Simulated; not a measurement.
Results of a calculation; reference values are marked as such.
Kinetic energies: the exact non-interacting value of the Kohn-Sham orbitals and orbital-free approximations, in hartree. Species: As [Ar] 3d10 4s2 4p3; Ac+ [Rn] 7s2; B3+ [He]. Code: a radial shooting solver on a logarithmic mesh with Libxc functionals. Model: non-relativistic Kohn-Sham, exchange-only PBE, spin-polarised, spherical densities, point nucleus. Every spin shell is full or empty, so the densities are truly spherical. Functionals are evaluated on that one density, not self-consistently.

[
 {"functional": "exact", "As": "2233.97", "Ac+": "23720.4", "B3+": "21.9356"},
 {"functional": "Thomas-Fermi", "As": "2097.9", "Ac+": "22666", "B3+": "19.921"},
 {"functional": "TF + vW", "As": "3164.8", "Ac+": "30767", "B3+": "41.857"},
 {"functional": "TF + vW/5", "As": "2311.3", "Ac+": "24286", "B3+": "24.308"},
 {"functional": "LC94", "As": "2233.5", "Ac+": "23730", "B3+": "22.263"},
 {"functional": "APBEK", "As": "2235.4", "Ac+": "23735", "B3+": "22.236"},
 {"functional": "revAPBEK", "As": "2240.4", "Ac+": "23765", "B3+": "22.430"},
 {"functional": "Perdew 92", "As": "2216.7", "Ac+": "23568", "B3+": "22.363"},
 {"functional": "Thakkar", "As": "2222.7", "Ac+": "23532", "B3+": "22.315"},
 {"functional": "Pearson", "As": "2208.0", "Ac+": "23533", "B3+": "21.269"},
 {"functional": "PG1", "As": "2631.8", "Ac+": "26546", "B3+": "33.784"}
]

Run times: 3 timed runs behind this needed 0.07 to 0.35 s of wall time each, on one thread (processor not recorded).
